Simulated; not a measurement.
The neptunium ion Np2+, configuration [Rn] 5f5.

Calculated with a radial shooting solver on a logarithmic mesh with Libxc functionals: Dirac Kohn-Sham, PBEsol, spin-unpolarised, spherical densities, finite nucleus; open shells are shared between the two j in proportion to 2j + 1; Fermi nuclear charge, rms radius 5.7436 fm.

Energy parts (hartree):
| part | energy |
|---|---|
| total | -28852.3500 |
| kinetic | 35482.8858 |
| electron-nucleus | -74570.1261 |
| Hartree | 10715.8080 |
| exchange-correlation | -480.9178 |

Orbitals (lengths in bohr, moments of r in powers of bohr):
orbital     occ.  eigenvalue (hartree)   <1/r>  small-component weight
1s1/2          2             -4362.392   124.8                1.30e-01
2s1/2          2             -818.4624   31.64                3.08e-02
2p1/2          2             -790.4678   31.63                3.10e-02
2p3/2          4             -642.1263   23.07                2.61e-02
3s1/2          2             -207.6034   11.50                1.06e-02
3p1/2          2             -194.6582   11.42                1.06e-02
3p3/2          4             -160.3856   9.157                9.12e-03
3d3/2          4             -139.6078   9.061                9.02e-03
3d5/2          6             -132.6905   8.609                8.66e-03
4s1/2          2             -53.48733   4.934                3.86e-03
4p1/2          2             -47.59660   4.827                3.77e-03
4p3/2          4             -38.60951   4.048                3.21e-03
4d3/2          4             -29.15565   3.870                3.00e-03
4d5/2          6             -27.50732   3.711                2.86e-03
4f5/2          6             -15.07189   3.449                2.52e-03
4f7/2          8             -14.63829   3.389                2.47e-03
5s1/2          2             -12.21818   2.197                1.26e-03
5p1/2          2              -9.90479   2.087                1.16e-03
5p3/2          4              -7.74736   1.796                9.66e-04
5d3/2          4              -4.34612   1.572                7.69e-04
5d5/2          6              -4.02639   1.511                7.26e-04
5f5/2    2.14286              -0.54112  0.9441                3.09e-04
5f7/2    2.85714              -0.50797  0.9149                2.93e-04
6s1/2          2              -2.20350  0.9167                2.99e-04
6p1/2          2              -1.54136  0.8090                2.36e-04
6p3/2          4              -1.20125  0.6883                1.78e-04

The highest occupied level is 5f7/2 at -13.823 eV. The density falls to 0.001 e/bohr^3 at r = 3.81 bohr. The electron density at the nucleus is 6.745e+06 e/bohr^3. Summed over all electrons, <r^2> = 57.75 bohr^2, which gives a Langevin (diamagnetic) susceptibility term of -45.7 x 10^-6 cm^3/mol.

Timing: the run behind this took 0.26 s of wall time on one thread (processor not recorded).
